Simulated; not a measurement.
Valence configurations of the bohrium ion Bh2+ (all share [Rn]). All-electron calculation, scalar-relativistic Kohn-Sham, PBEsol, spin-polarised, spherical densities, finite nucleus; open shells are filled with parallel spins first (spin-orbit coupling, left out, can overturn this in heavy ions); Fermi nuclear charge, rms radius 5.97 fm (estimated from 0.836 A^(1/3) + 0.57 fm). Program: a radial shooting solver on a logarithmic mesh with Libxc functionals. Energies are relative to 5f14 6d4 7s1; eigenvalues in eV for spin up.

valence	E (eV)	moment (Bohr magnetons)	e(5f)	e(6d)	e(7p)	e(7s)
5f14 6d4 7s1	0.000	5	-55.015	-22.830	-	-23.957
5f14 6d4 7p1	9.831	5	-56.952	-24.325	-15.218	-
5f13 6d5 7s1	33.689	7	-61.353	-24.401	-	-24.687
5f13.5 6d4.5 7s1	16.356	6	-58.180	-23.623	-	-24.333
5f13 6d4 7s1 7p1	44.206	7	-65.454	-27.249	-16.099	-26.799
5f14 6d3 7s1 7p1	9.209	5	-59.016	-25.561	-15.776	-26.020
5f13.5 6d3.5 7s1 7p1	26.222	6	-62.231	-26.414	-15.943	-26.421
5f13 6d4 7s2	36.600	5	-63.623	-25.494	-	-25.205
5f14 6d2 7s1 7p2	19.587	5	-63.014	-28.186	-17.210	-27.942
5f14 6d2 7s2 7p1	11.469	3	-61.248	-26.519	-16.072	-26.460

NIST lists [Rn] 5f14 6d4 7s1 as the ground configuration; this level of theory agrees among the configurations tried. The energies are those of spherical high-spin densities, not of single terms.

Time and hardware: 10 timed runs behind this took 0.42 to 0.47 s of wall time each (median 0.44 s), on one thread (processor not recorded).
